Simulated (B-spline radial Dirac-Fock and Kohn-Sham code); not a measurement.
## Electron momentum distribution of At³⁴⁺: Compton profiles

System: the At³⁴⁺ ion in the configuration [Kr] 4d10 4f5.

Method: the impulse approximation on Dirac-Fock orbitals of the configuration average with a finite nucleus. Computed with a B-spline atomic structure program. pz is in atomic units of momentum; subshell profiles are per electron, for a selection of subshells; open shells are spread over both j values by their weights.

```
 pz   J total  J 1s1/2   J 4p1/2   J 4d5/2   J 4f7/2
  0     2.401  0.00838    0.0775    0.0622    0.0474
0.5     2.396  0.00838    0.0775    0.0622    0.0474
0.6     2.393  0.00838    0.0775    0.0622    0.0474
0.8     2.386  0.00838    0.0775    0.0622    0.0474
  1     2.378  0.00837    0.0774    0.0622    0.0474
1.2     2.367  0.00837    0.0772    0.0622    0.0474
1.4     2.355  0.00837    0.0770    0.0622    0.0474
1.6     2.340  0.00837    0.0767    0.0622    0.0474
1.8     2.324  0.00837    0.0762    0.0621    0.0474
  2     2.305  0.00837    0.0756    0.0621    0.0474
2.5     2.249  0.00836    0.0733    0.0618    0.0473
  3     2.179  0.00835    0.0696    0.0611    0.0473
  4     2.001  0.00833    0.0586    0.0580    0.0469
  5     1.784  0.00831    0.0444    0.0516    0.0456
  7     1.325  0.00824    0.0192    0.0321    0.0388
 10    0.8272  0.00810   0.00643   0.00942    0.0228
 15    0.4471  0.00778   0.00506   0.00289   0.00610
 20    0.2641  0.00735   0.00185   0.00252   0.00143
 30    0.1059  0.00631  0.000356  0.000746  9.32e-05
 40   0.05003  0.00518  0.000317  0.000166  8.91e-06
 60   0.01615  0.00320  0.000112  1.07e-05    < 1e-6
100  0.003596  0.00111  1.18e-05    < 1e-6    < 1e-6
```

J(0) = 2.401. The 4d5/2 subshell gives the largest part, 16 %.

Mean momentum ⟨p⟩ by subshell (a.u.): 1s1/2 96.3, 2s1/2 34.3, 2p1/2 44.8, 2p3/2 37.7, 3s1/2 17.3, 3p1/2 20.6, 3p3/2 18.5, 3d3/2 22.2, 3d5/2 21.5, 4s1/2 9.69, 4p1/2 10.9, 4p3/2 10.1, 4d3/2 11.4, 4d5/2 11.1, 4f5/2 12.3, 4f7/2 12.2.
